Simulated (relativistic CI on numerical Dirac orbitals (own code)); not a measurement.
At60+: computed level list

Calculated at this level of theory: Dirac-Coulomb-Breit CI, KLI orbitals optimised for each configuration, a model potential for QED, unscaled Slater integrals (own radial code, finite nucleus).

Configuration list (outside the closed core [Ne]): 3s²3p⁶3d⁷, 3s²3p⁵3d⁸, 3s²3p⁴3d⁹, 3s3p⁶3d⁸, 3p⁶3d⁹, 3s3p⁵3d⁹, 3s²3p⁶3d⁶4s, 3s²3p⁶3d⁶4p, 3s²3p⁴3d⁸4s, 3s²3p⁶3d⁶4d, 3s²3p⁴3d⁸4p, 3s²3p⁵3d⁷4s, 3s²3p⁶3d⁶4f, 3s²3p⁵3d⁷4p, 3s²3p⁶3d⁵4s², 3s3p⁶3d⁷4s. Levels of other configurations are missing.

The lowest level is 3s²3p⁶3d⁷ ⁴F9/2, with 55 % of that term; Hund's rules for 3s²3p⁶3d⁷ give ⁴F with J = 9/2, in agreement.

```
No.  Configuration  Term     J   E (eV)    %  Next component (%)  Lifetime (s)
  1      3s²3p⁶3d⁷    ⁴F   9/2    0.000   55               38 ²G              
  2      3s²3p⁶3d⁷    ²P   3/2   15.687   49               29 ²D              
  3      3s²3p⁶3d⁷    ²D   5/2   25.007   52               22 ⁴P      3.20e-02
  4      3s²3p⁶3d⁷    ⁴F   7/2  130.068   82               16 ²G      3.39e-08
  5      3s²3p⁶3d⁷    ⁴F   9/2  137.571   39               37 ²H      6.17e-08
  6      3s²3p⁶3d⁷    ⁴P   3/2  142.376   37               31 ²D      3.69e-08
  7      3s²3p⁶3d⁷    ⁴P   5/2  145.298   55               22 ²D      6.52e-08
  8      3s²3p⁶3d⁷    ²P   1/2  146.264   51               49 ⁴P      5.16e-08
  9      3s²3p⁶3d⁷    ²H  11/2  147.582  100                          7.30e-07
 10      3s²3p⁶3d⁷    ²F   7/2  157.000   60               37 ²G      3.00e-07
 11      3s²3p⁶3d⁷    ²F   5/2  161.759   59               32 ²D      1.34e-07
 12      3s²3p⁶3d⁷    ²D   3/2  184.522   89                6 ²P      1.03e-07
 13      3s²3p⁶3d⁷    ⁴F   5/2  268.331   68               28 ²D      1.90e-08
 14      3s²3p⁶3d⁷    ⁴P   3/2  273.765   37               36 ⁴F      2.28e-08
 15      3s²3p⁶3d⁷    ²H   9/2  278.694   56               37 ²G      3.63e-08
 16      3s²3p⁶3d⁷    ⁴P   1/2  280.407   51               49 ²P      3.01e-08
 17      3s²3p⁶3d⁷    ²G   7/2  281.924   46               39 ²F      3.61e-08
 18      3s²3p⁶3d⁷    ²D   5/2  312.646   65               23 ²F      3.00e-08
 19      3s²3p⁶3d⁷    ²D   3/2  414.359   50               28 ⁴F      1.46e-08
 20      3s²3p⁵3d⁸   ⁴G°  11/2  543.442   88              12 ²H°      5.25e-12
 21      3s²3p⁵3d⁸   ²D°   5/2  557.777   56              18 ²F°      1.40e-12
 22      3s²3p⁵3d⁸   ²F°   7/2  559.376   54              38 ⁴D°      2.50e-12
 23      3s²3p⁵3d⁸   ⁴F°   9/2  566.548   57              36 ²G°      5.30e-13
 24      3s²3p⁵3d⁸   ²P°   1/2  581.368   53              30 ²S°      4.29e-13
 25      3s²3p⁵3d⁸   ⁴D°   7/2  597.901   44              40 ²F°      2.46e-13
 26      3s²3p⁵3d⁸   ²P°   3/2  598.981   57              15 ⁴D°      9.73e-13
 27      3s²3p⁵3d⁸   ²D°   5/2  601.094   56              16 ²F°      4.53e-13
 28      3s²3p⁵3d⁸   ²P°   3/2  611.756   43              26 ²D°      2.69e-13
 29      3s²3p⁵3d⁸   ⁴G°   9/2  683.267   65              23 ²G°      1.46e-12
 30      3s²3p⁵3d⁸   ⁴F°   7/2  690.053   33              31 ⁴D°      1.01e-12
 31      3s²3p⁵3d⁸   ⁴P°   5/2  703.973   50              22 ⁴D°      8.76e-13
 32      3s²3p⁵3d⁸   ²D°   3/2  704.833   46              36 ⁴D°      5.30e-13
 33      3s²3p⁵3d⁸   ⁴D°   5/2  704.834   47              34 ²F°      6.14e-13
 34      3s²3p⁵3d⁸   ²S°   1/2  706.339   35              22 ⁴D°      5.06e-13
 35      3s²3p⁵3d⁸   ²H°  11/2  708.196   88              12 ⁴G°      1.20e-12
 36      3s²3p⁵3d⁸   ²G°   7/2  712.983   51              36 ²F°      5.74e-13
 37      3s²3p⁵3d⁸   ⁴D°   5/2  722.916   37              30 ²D°      3.26e-13
 38      3s²3p⁵3d⁸   ²G°   7/2  728.443   35              25 ²F°      2.70e-13
 39      3s²3p⁵3d⁸   ⁴S°   3/2  729.959   42              22 ²P°      2.89e-13
 40      3s²3p⁵3d⁸   ²G°   9/2  731.519   62              19 ²H°      2.95e-13
 41      3s²3p⁵3d⁸   ²D°   3/2  743.132   54              15 ⁴P°      3.65e-13
 42      3s²3p⁵3d⁸   ²F°   5/2  746.926   75              17 ²D°      3.86e-13
 43      3s²3p⁵3d⁸   ²P°   1/2  747.387   62              29 ⁴D°      4.41e-13
 44      3s²3p⁵3d⁸   ⁴D°   3/2  838.945   30              26 ⁴F°      4.32e-13
 45      3s²3p⁵3d⁸   ²G°   7/2  848.983   37              29 ⁴G°      4.28e-13
```

Energies count from the lowest computed level; ° marks odd parity; lifetimes are radiative, by E1, M1, E2, M2 decay to levels of this space only; some are left blank where a channel outside the calculation adds to the decay or the decay crosses a small, uncertain gap.

The mean weight of the leading LS term, summed over parents, in these 45 levels is 55 %, and that of the leading jj configuration (from the same eigenvectors) 99 %, so jj coupling describes them better and the LS labels are nominal.

At this charge energies of transitions that change n are usually good to better than 1 %, and those within a shell (Δn = 0) to a few per cent.

LS names give the leading component of a level, which can be under half, so a name can repeat, a term be missing and a line seem to break the LS rules.

The calculation behind this needed 1 s of wall time on one thread (processor not recorded).
